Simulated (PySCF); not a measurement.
Symmetry of computed structures. Computed with PBE0/pcSseg-1 in PySCF (dipole) on a GFN2-xTB geometry, gas phase. The symmetry is that of the one conformer found, every atom within 0.08 Å of its image; none is proved a minimum here.

Question: What symmetry has `[CH2:1]=[CH:2][Si@H:3]([OH:4])[SiH2:5][CH2:6][N:7]=[CH2:8]` with C1–C2–Si3–O4 11°, C2–Si3–O4–H -135°, C2–Si3–Si5–C6 110°, Si3–Si5–C6–N7 44°, Si5–C6–N7–C8 111°?

Answer: C1; asymmetric top; symmetry number 1; this conformer is chiral (no improper operation); dipole 2.85 D.

Question: What symmetry has `[H]/[N:1]=[C:2]1\[CH:3]=[CH:4][CH2:5][C@H:6]1[CH2:7][CH2:8][SiH3:9]` with C5–C6–C7–C8 -174°, C6–C7–C8–Si9 -173°?

Answer: C1; near-prolate asymmetric top; symmetry number 1; this conformer is chiral (no improper operation); dipole 3.00 D.

Question: Point group, rotor type and polarity of `[F:1][SiH2:2][F:3]`?

Answer: C2v; asymmetric top; symmetry number 2; 4 operations, which sort the 5 atoms into 3 sets; dipole 2.11 D, along b, the twofold axis; A, B, C = 22685, 8116, 6462 MHz; heavy atoms equivalent by symmetry: F1/F3.

Question: `[CH2:1]=[CH:2][P:3]1[CH2:4][CH2:5][C:6](=[O:7])[CH2:8][CH2:9]1` with C1–C2–P3–C4 -140°, C2–P3–C4–C5 73°, P3–C4–C5–C6 67°, C4–C5–C6–O7 145°, C5–C6–C8–C9 -35°: symmetry, top, dipole?

Answer: C1; near-prolate asymmetric top; symmetry number 1; this conformer is chiral (no improper operation); dipole 2.14 D.

Run times: 4 timed runs behind this (PBE0/pcSseg-1 NMR shielding; inputs of 5 to 22 atoms) took 2.1 s to 4 min of wall time each, on one thread of Arm Neoverse V1 or Intel Xeon at 2.5 GHz (where recorded). Some hosts were shared, so the times are rough.
